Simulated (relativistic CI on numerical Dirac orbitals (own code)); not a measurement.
# Fm IV: computed level list

Calculated at this level of theory: Dirac-Coulomb-Breit CI, separate exchange-only KLI orbitals for each configuration, QED by a radiative potential, valence Slater integrals scaled by 0.85 (own radial code, finite nucleus).

CI space (outside the closed core [Rn]): 5f¹¹.

The lowest level is 5f¹¹ ⁴I°15/2, with 90 % of that term; Hund's rules for 5f¹¹ give ⁴I° with J = 15/2, in agreement.

| No. | Configuration | Term | J | E (cm⁻¹) | % | jj configuration (%) |
| --- | --- | --- | --- | --- | --- | --- |
| 1 | 5f¹¹ | ⁴I° | 15/2 | 0.0 | 90 | 5f7/2^5 (88) |
| 2 | 5f¹¹ | ²G° | 9/2 | 9423.8 | 41 | 5f7/2^5 (97) |
| 3 | 5f¹¹ | ²H° | 11/2 | 11302.6 | 54 | 5f7/2^5 (78) |
| 4 | 5f¹¹ | ⁴I° | 13/2 | 12652.3 | 97 | 5f5/2^5 5f7/2^6 (96) |
| 5 | 5f¹¹ | ²P° | 3/2 | 14795.4 | 35 | 5f7/2^5 (94) |
| 6 | 5f¹¹ | ⁴I° | 9/2 | 20348.6 | 35 | 5f5/2^5 5f7/2^6 (91) |
| 7 | 5f¹¹ | ²D° | 5/2 | 22277.9 | 46 | 5f7/2^5 (63) |
| 8 | 5f¹¹ | ⁴I° | 11/2 | 22751.2 | 48 | 5f5/2^5 5f7/2^6 (59) |
| 9 | 5f¹¹ | ⁴F° | 7/2 | 23633.7 | 83 | 5f5/2^5 5f7/2^6 (88) |
| 10 | 5f¹¹ | ⁴S° | 3/2 | 25232.3 | 46 | 5f5/2^5 5f7/2^6 (95) |
| 11 | 5f¹¹ | ²K° | 15/2 | 27215.4 | 77 | 5f5/2^5 5f7/2^6 (81) |
| 12 | 5f¹¹ | ²G° | 7/2 | 27243.0 | 35 | 5f7/2^5 (59) |
| 13 | 5f¹¹ | ⁴G° | 9/2 | 28593.1 | 58 | 5f5/2^5 5f7/2^6 (88) |
| 14 | 5f¹¹ | ²H° | 11/2 | 31902.9 | 52 | 5f5/2^4 5f7/2^7 (70) |
| 15 | 5f¹¹ | ²D° | 5/2 | 33089.4 | 41 | 5f5/2^5 5f7/2^6 (62) |
| 16 | 5f¹¹ | ²P° | 1/2 | 33502.2 | 86 | 5f5/2^5 5f7/2^6 (97) |
| 17 | 5f¹¹ | ²K° | 13/2 | 34277.0 | 60 | 5f5/2^5 5f7/2^6 (85) |
| 18 | 5f¹¹ | ⁴I° | 9/2 | 34906.6 | 39 | 5f5/2^4 5f7/2^7 (73) |
| 19 | 5f¹¹ | ⁴F° | 3/2 | 35905.1 | 32 | 5f5/2^5 5f7/2^6 (61) |
| 20 | 5f¹¹ | ⁴G° | 5/2 | 36906.5 | 51 | 5f5/2^5 5f7/2^6 (85) |
| 21 | 5f¹¹ | ⁴D° | 7/2 | 37923.4 | 76 | 5f5/2^5 5f7/2^6 (71) |
| 22 | 5f¹¹ | ²I° | 11/2 | 38054.5 | 57 | 5f5/2^5 5f7/2^6 (90) |
| 23 | 5f¹¹ | ²L° | 17/2 | 38959.9 | 100 | 5f5/2^5 5f7/2^6 (100) |
| 24 | 5f¹¹ | ⁴G° | 7/2 | 42017.2 | 49 | 5f5/2^4 5f7/2^7 (91) |
| 25 | 5f¹¹ | ²D° | 5/2 | 42847.9 | 50 | 5f5/2^4 5f7/2^7 (89) |
| 26 | 5f¹¹ | ⁴D° | 3/2 | 45246.2 | 41 | 5f5/2^4 5f7/2^7 (65) |
| 27 | 5f¹¹ | ²H° | 9/2 | 45681.7 | 79 | 5f5/2^5 5f7/2^6 (73) |
| 28 | 5f¹¹ | ²I° | 13/2 | 46316.2 | 61 | 5f5/2^4 5f7/2^7 (81) |
| 29 | 5f¹¹ | ²D° | 3/2 | 50570.0 | 43 | 5f5/2^4 5f7/2^7 (81) |
| 30 | 5f¹¹ | ²H° | 9/2 | 50934.2 | 52 | 5f5/2^3 5f7/2^8 (81) |
| 31 | 5f¹¹ | ²L° | 15/2 | 51448.5 | 86 | 5f5/2^4 5f7/2^7 (93) |
| 32 | 5f¹¹ | ⁴D° | 5/2 | 53064.5 | 45 | 5f5/2^4 5f7/2^7 (87) |
| 33 | 5f¹¹ | ⁴D° | 1/2 | 53381.1 | 86 | 5f5/2^4 5f7/2^7 (97) |
| 34 | 5f¹¹ | ²H° | 11/2 | 54949.6 | 56 | 5f5/2^4 5f7/2^7 (97) |
| 35 | 5f¹¹ | ²F° | 7/2 | 55101.0 | 61 | 5f5/2^4 5f7/2^7 (77) |
| 36 | 5f¹¹ | ²G° | 7/2 | 59245.4 | 83 | 5f5/2^5 5f7/2^6 (83) |
| 37 | 5f¹¹ | ²D° | 3/2 | 66047.0 | 63 | 5f5/2^3 5f7/2^8 (83) |
| 38 | 5f¹¹ | ²F° | 5/2 | 68301.4 | 71 | 5f5/2^3 5f7/2^8 (48) |
| 39 | 5f¹¹ | ²G° | 9/2 | 68616.1 | 87 | 5f5/2^4 5f7/2^7 (77) |
| 40 | 5f¹¹ | ²F° | 5/2 | 84110.2 | 92 | 5f5/2^5 5f7/2^6 (53) |
| 41 | 5f¹¹ | ²F° | 7/2 | 90735.9 | 92 | 5f5/2^4 5f7/2^7 (88) |

Energies count from the lowest computed level; ° marks odd parity. Filled j subshells are mostly left out of the jj labels.

The mean weight of the leading LS term, summed over parents, in these 41 levels is 62 %, and that of the leading jj configuration (from the same eigenvectors) 81 %, so jj coupling describes them better and the LS labels are nominal.

One configuration and one scale for all Slater integrals: terms of lower spin can come out thousands of cm⁻¹ low, and their order can be wrong.

LS names give the leading component of a level, which can be under half, so a name can repeat, a term be missing and a line seem to break the LS rules.

Time and hardware: the run behind this took 0.15 s (wall time) on one thread (processor not recorded).
